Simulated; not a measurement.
The numbers below are computed, except where a source is named.
Ac59+, 30 electrons, occupied as [Ar] 3d10 4s2 (the NIST ground configuration). Code: a radial shooting solver on a logarithmic mesh with Libxc functionals. Model: non-relativistic Kohn-Sham, LB94 model potential, spin-polarised, spherical densities, point nucleus; relativity is left out, which matters for an element this heavy.

Normalised radial functions P(r) = r R(r), r in bohr:

| r | 3s | 3d |
|---|---|---|
| 0.001021 | 0.2553 | 0.0000 |
| 0.001463 | 0.3514 | 0.0001 |
| 0.002097 | 0.4747 | 0.0004 |
| 0.002982 | 0.6205 | 0.0010 |
| 0.004274 | 0.7831 | 0.0028 |
| 0.006127 | 0.9260 | 0.0078 |
| 0.008711 | 0.9818 | 0.0209 |
| 0.01249 | 0.8477 | 0.0551 |
| 0.0179 | 0.3996 | 0.1390 |
| 0.02545 | -0.3760 | 0.3225 |
| 0.03648 | -1.2742 | 0.6979 |
| 0.05228 | -1.6179 | 1.3339 |
| 0.07434 | -0.6917 | 2.1283 |
| 0.1066 | 1.3396 | 2.7186 |
| 0.1527 | 2.7376 | 2.5232 |
| 0.2172 | 2.1751 | 1.5333 |
| 0.3113 | 0.7594 | 0.4972 |
| 0.4461 | 0.0956 | 0.0664 |
| 0.6344 | 0.0033 | 0.0027 |
| 0.9093 | 0.0000 | 0.0000 |

3s: eigenvalue -7276.3 eV, 2 radial nodes at r = 0.0218, 0.0850 bohr, <r> = 0.174 bohr, 90 % of the charge inside 0.252 bohr. 3d: eigenvalue -6581.1 eV, 0 radial nodes, <r> = 0.142 bohr, 90 % of the charge inside 0.218 bohr.

Run time: the calculation behind this took 0.12 s of wall time on one thread (processor not recorded).
